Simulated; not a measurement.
The numbers below are computed, except where a source is named.
Np II, 92 electrons, occupied as [Rn] 5f4 6d1 7s1 (the NIST ground configuration). Code: a radial shooting solver on a logarithmic mesh with Libxc functionals. Model: scalar-relativistic Kohn-Sham, PBE, spin-polarised, spherical densities, point nucleus; open shells are filled with parallel spins first (spin-orbit coupling, left out, can overturn this in heavy ions). Some entries of the table are withheld. Estimate them.

| orbital | occ. | eigenvalue (eV) | <r^2> (bohr^2) |
|---|---|---|---|
| 1s up | 1 | -119236.1 | 0.0002532 |
| 1s down | 1 | -119236.1 | 0.0002532 |
| 2s up | 1 | -22391.86 | 0.003780 |
| 2s down | 1 | -22391.84 | 0.003780 |
| 2p up | 3 | -18517.60 | 0.003405 |
| 2p down | 3 | -18517.58 | 0.003405 |
| 3s up | 1 | -5679.150 | 0.02422 |
| 3s down | 1 | -5678.768 | 0.02422 |
| 3p up | 3 | -4607.272 | 0.02611 |
| 3p down | 3 | -4606.873 | 0.02611 |
| 3d up | 5 | -3696.784 | 0.02177 |
| 3d down | 5 | -3696.469 | 0.02176 |
| 4s up | 1 | -1462.080 | 0.1116 |
| 4s down | 1 | -1461.818 | 0.1116 |
| 4p up | 3 | -1112.309 | 0.1308 |
| 4p down | 3 | -1112.090 | 0.1307 |
| 4d up | 5 | -766.9023 | 0.1425 |
| 4d down | 5 | -766.6616 | 0.1425 |
| 4f up | 7 | -402.7972 | 0.1411 |
| 4f down | 7 | -402.4190 | 0.1410 |
| 5s up | 1 | -332.4324 | 0.4765 |
| 5s down | 1 | -331.1467 | 0.4749 |
| 5p up | 3 | -224.0047 | 0.6081 |
| 5p down | 3 | -222.2886 | 0.6053 |
| 5d up | 5 | -111.5194 | 0.8448 |
| 5d down | 5 | -109.3461 | 0.8402 |
| 6s up | 1 | -57.0100 | 2.298 |
| 6s down | 1 | -54.5092 | 2.312 |
| 6p up | 3 | -30.9366 | 3.541 |
| 6p down | 3 | -28.7056 | 3.578 |
| 5f up | 4 | -11.2821 | (1) |
| 7s up | 1 | -9.9796 | 14.80 |
| 5f down | 0 | -8.8180 | (2) |
| 6d up | 1 | -8.5190 | 9.551 |
| 7s down | 0 | -8.2671 | 15.10 |
| 6d down | 0 | -6.6765 | 9.912 |
| 7p up | 0 | -5.7000 | 26.75 |

Answer. 
(1) 5f up <r^2> (bohr^2): 2.395
(2) 5f down <r^2> (bohr^2): 2.475

The calculation behind this needed 0.42 s of wall time on one thread (processor not recorded).
